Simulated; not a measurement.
Reactions of `C[SiH2]BCCl`.

Gas-phase electronic energies from the program, PBE0-D4/def2-TZVP geometries. CBS: MP2 limit from def2 TZ/QZ plus the TZ coupled-cluster correction, frozen cores. This one scheme is used for every species. Functionals use def2-TZVPP. B3LYP here is the variant with VWN-RPA as its local correlation; programs differ in this. One conformer a species, not always the lowest. Close contacts that the SMILES don't draw, and that count in the energies: Cl···B 2.17 Å in `C[SiH2]BCCl`; Cl···B 2.14 Å in `S[SiH2]BCCl`.

| reaction | CCSD(T)/CBS(def2) (eV) |
| --- | --- |
| `C[SiH2]BCCl` + `C[NH][AlH2]` → `C[SiH2][N](C)[AlH2]` + `BCCl` | -0.63 |
| `C[SiH2]BCCl` + `[SiH3]S` → `S[SiH2]BCCl` + `C[SiH3]` | -0.12 |
| `C[SiH2]BCCl` + `C#CCCF` → `C#CB[SiH2]C` + `FCCCCl` | ? |
| `C[SiH2]BCCl` + `C#C[SiH3]` → `C#C[SiH2][SiH2]C` + `BCCl` | -0.08 |

(1) Fill in the missing values. (Estimate.)

Largest T1 diagnostic: 0.014, for `C#CB[SiH2]C`.

Answers

(1) The calculation gave: `C[SiH2]BCCl` + `C#CCCF` → `C#CB[SiH2]C` + `FCCCCl`: -0.42 eV.

Wall times of runs on species here (6 to 15 atoms): PBE0-D4/def2-TZVPP single point (12 runs), 0.7 to 4.4 s each; CCSD(T)/def2-TZVPP single point (12 runs), 3.9 s to 16 min each. They ran on 2 to 4 threads of various AMD EPYC and Arm Neoverse processors (where recorded). Some hosts were shared, so the times are rough. The program was a development build.
